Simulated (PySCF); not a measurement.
The PySCF input, for Si(Me)2(OMe)(SeH) with one C–H bond (C5–H14) stretched to 1.4 times its relaxed length:
```python
from pyscf import gto, scf, mcscf
import numpy

mol = gto.Mole()
mol.atom = '''
    C     1.451617   -0.702272   -2.015352
    O     0.173751   -0.986684   -1.526146
    Si   -0.696138   -0.165647   -0.432782
    C    -1.458727    1.444458   -1.115287
    C    -1.979813   -1.412572    0.186046
    Se    0.785461    0.439035    1.265790
    H     1.404739    0.078139   -2.778002
    H     1.855421   -1.615222   -2.452943
    H     2.111506   -0.368941   -1.207964
    H    -2.059615    1.239665   -1.996090
    H    -2.099121    1.922522   -0.380687
    H    -0.689104    2.159959   -1.393768
    H    -2.546393   -1.817564   -0.644239
    H    -2.954214   -0.744729    1.139647
    H    -1.510530   -2.239955    0.707924
    H    -0.219291    0.884605    2.177395
'''
mol.basis = 'sto-3g'
mol.charge = 0
mol.spin = 0
mol.verbose = 4
mol.build()

mf = scf.RHF(mol)
mf.kernel()
mc = mcscf.CASSCF(mf, 3, 2)
mc.fix_spin_(ss=0.0)
mc.kernel()
occ = numpy.linalg.eigvalsh(mc.fcisolver.make_rdm1(mc.ci, mc.ncas, mc.nelecas))[::-1]
ss = mc.fcisolver.spin_square(mc.ci, mc.ncas, mc.nelecas)[0]
print('natural occupations', occ.round(4), ' <S^2>', round(ss, 4))
```

Question: What is the computed SCF-reference HOMO-LUMO gap (CASSCF(2,3)/STO-3G run with PySCF)?

Answer: 15.94 eV

Question: Predict the total energy from CASSCF(2,3)/STO-3G.

Answer: -2851.0562 Eh

Question: Give the SCF-reference Mulliken (on the basis functions themselves) charges in atom order at the level CASSCF(2,3)/STO-3G.

Answer: C1 -0.05, O2 -0.46, Si3 0.97, C4 -0.37, C5 -0.30, Se6 -0.23, H7 0.05, H8 0.07, H9 0.06, H10 0.06, H11 0.06, H12 0.06, H13 0.06, H14 -0.01, H15 0.06, H16 -0.03

Question: Give the SCF-reference dipole moment at the level CASSCF(2,3)/STO-3G.

Answer: 2.02 D

Question: Estimate the natural occupations of the active orbitals that CASSCF(2,3)/STO-3G returns for this input.

Answer: 1.98, 0.02, 0.00

Question: Estimate the nuclear repulsion energy that CASSCF(2,3)/STO-3G returns for this input.

Answer: 542.9297 Eh
